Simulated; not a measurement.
Consider the ligand exchange at a Ge–C bond: `C#C[CH](O)[GeH3]` + CH₃SH → `C[S][GeH3]` + `C#CCO`.

Calculated with an electronic-structure code (gas phase, PBE0-D4/def2-TZVP geometries, no zero-point term in ΔE). CCSD(T)/CBS adds triple-zeta CCSD(T) − MP2 to the extrapolated MP2 energy (def2 sets, frozen cores). This one scheme is used for every species. Functionals use def2-TZVPP. B3LYP here is the variant with VWN-RPA as its local correlation; programs differ in this. For Ge outer-core shells are correlated without core-valence functions, which leaves a few kJ/mol of doubt a bond. Scalar relativity is left out up to krypton. One conformer a species, not always the lowest.

```csv
level,ΔE (kJ/mol),difference from CCSD(T)/CBS
PBE0-D4,-68.4,-3.1
B3LYP-D4,-66.3,-1.0
B2PLYP,-67.3,-2.0
r2SCAN,-66.9,-1.6
PBE0,-69.4,-4.1
HF/def2-TZVPP,-79.0,-13.7
CCSD(T)/def2-TZVPP,-63.9,1.4
SCS-MP2/def2-QZVPP,-67.0,-1.7
HF/CBS(def2),-79.0,-13.7
MP2/CBS(def2),-66.5,-1.2
CCSD(T)/CBS,-65.3,0
```

Largest T1 diagnostic among the species: 0.012.

In def2-TZVPP, CCSD(T) changes the Hartree–Fock value by +15.1 kJ/mol (the triples alone add +1.3 kJ/mol) and MP2 changes it by +13.9 kJ/mol. From PBE to PBE0 (25 % exact exchange), in def2-TZVPP and without D4, ΔE moves by −4.1 kJ/mol.

CCSD(T)/CBS has its own doubt, a few kJ/mol and more with outer-core shells, so smaller differences from it don't rank the levels.

Wall times of runs on species here (6 to 11 atoms): PBE0-D4/def2-TZVPP single point (4 runs), 0.35 to 3.4 s each; PBE0-D4/def2-TZVP vibrational analysis (3 runs), 7.5 to 69 s each. They ran on 2 to 4 threads of Arm Neoverse V1 or Intel Xeon 6975P-C (where recorded). Some hosts were shared with other jobs. The program was a development build.
